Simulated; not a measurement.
Values are calculated unless marked as measured or tabulated.
Species: Sn II. Configuration: [Kr] 4d10 5s1 5p1 6s1 (not the ground configuration). Level of theory: scalar-relativistic Kohn-Sham, BLYP, spin-polarised, spherical densities, finite nucleus; open shells are filled with parallel spins first (spin-orbit coupling, left out, can overturn this in heavy ions); Fermi nuclear charge, rms radius 4.6519 fm (a radial shooting solver on a logarithmic mesh with Libxc functionals).

Local quantities along the radius. ELF = 1/(1 + alpha^2) is the electron localisation function; alpha = (tau - tau_W)/tau_unif compares the Pauli kinetic energy density with that of the uniform gas (summed over spins); s = |grad rho|/(2 (3 pi^2)^(1/3) rho^(4/3)) is the reduced gradient. tau is taken from the large components.

r (bohr),ELF,alpha,s
0.00218,0.999,0.02441,0.5706
0.002955,0.999,0.02658,0.5336
0.004037,0.999,0.03054,0.5132
0.005471,0.999,0.03724,0.5089
0.007474,0.998,0.04958,0.5205
0.01021,0.995,0.07354,0.5501
0.01384,0.985,0.1233,0.5988
0.01891,0.943,0.2459,0.6681
0.02583,0.759,0.5642,0.7282
0.035,0.416,1.184,0.6698
0.04782,0.331,1.422,0.4135
0.06533,0.581,0.8488,0.2830
0.08854,0.755,0.5697,0.3770
0.121,0.606,0.8065,0.5207
0.1639,0.317,1.469,0.4047
0.224,0.551,0.9021,0.2167
0.306,0.768,0.5495,0.4077
0.4147,0.495,1.009,0.7129
0.5665,0.217,1.900,0.3454
0.7739,0.724,0.6178,0.2785
1.049,0.713,0.6342,0.5768
1.433,0.408,1.205,0.9130
1.958,0.284,1.587,1.119
2.653,0.318,1.466,1.397
3.625,0.097,3.043,1.275
4.912,0.514,0.9722,0.9459
6.711,0.975,0.1604,2.180
9.168,0.997,0.05054,6.123
12.43,0.999,0.02993,23.43

On this mesh the ELF has minima near r = 0.041, 0.16, 0.57, 2.0, 3.6 bohr, which separate the shells, and maxima near 0.089 (0.75), 0.31 (0.77), 0.90 (0.77), 2.3 (0.34).

Time and hardware: the calculation behind this took 0.26 s on one thread of Arm Neoverse V2. The host was shared with other jobs.
